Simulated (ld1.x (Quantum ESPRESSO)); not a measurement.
## Building the TM potential for Bk (BLYP, scalar-relativistic).

ld1.x (Quantum ESPRESSO) 7.5 was run on this input:

```
&input
   title='Bk', zed=97., rel=1, dft='BLYP', iswitch=3,
   config='[Rn] 5f8 6d1 7s2 7p0',
   nld=4, rlderiv=3.25, eminld=-6.0, emaxld=5.0, deld=0.02
 /
 &inputp
   pseudotype=2, tm=.true., lloc=-1, rcloc=1.40,
   nlcc=.false.,
   file_pseudopw='Bk.UPF', file_wfcaegen='ae.wfc', file_wfcncgen='nc.wfc', file_beta='beta', file_chi='chi'
 /
4
6S  1  0   2.00   0.00  2.20  2.20  0.0
6P  2  1   6.00   0.00  1.95  1.95  0.0
6D  3  2   1.00   0.00  3.00  3.00  0.0
5F  4  3   8.00   0.00  1.50  1.50  0.0
 &test
   configts(1)='5f8 6s2 6p6 6d1 7s2 7p0'
 /
```

Command:

```bash
ld1.x < Bk.in > Bk.out
```

Resulting log (shortened: banner, matrices, multipoles, cross overlaps and the repeated all-electron block are left out):

```
[... start of the log left out ...]

      Wfc   6P  rcut= 1.965  Using Troullier-Martins method

      Wfc   6D  rcut= 3.005  Using Troullier-Martins method

      Wfc   5F  rcut= 1.492  Using Troullier-Martins method

       Warning: n=2, l=0 expected 1 nodes, found 2
       Setting wfc to zero for this iteration
       (This warning will only be printed once per wavefunction)

     ------------------- End of pseudopotential generation -------------------

     Computing logarithmic derivative in   3.25945

       Warning: n=1, l=0 expected 0 nodes, found 1
       Setting wfc to zero for this iteration
       (This warning will only be printed once per wavefunction)

       Warning: n=2, l=1 expected 0 nodes, found 1
       Setting wfc to zero for this iteration
       (This warning will only be printed once per wavefunction)

       Warning: n=3, l=2 expected 0 nodes, found 1
       Setting wfc to zero for this iteration
       (This warning will only be printed once per wavefunction)

     [... 2 repeated lines left out ...]
       (This warning will only be printed once per wavefunction)

 %%%%%%%%%%%%%%%%%%%%%%%%%%%%%%%%%%%%%%%%%%%%%%%%%%%%%%%%%%%%%%%%%%%%%%%%%%%%%%
     Error in routine run_pseudo (1):
     Errors in PS-KS equation
 %%%%%%%%%%%%%%%%%%%%%%%%%%%%%%%%%%%%%%%%%%%%%%%%%%%%%%%%%%%%%%%%%%%%%%%%%%%%%%

     stopping ...
```

The run stopped because the pseudo-atom solver did not find the valence states with the expected number of nodes, which is the usual sign of a ghost state.

The run took about 1 s on one core of a shared server CPU.
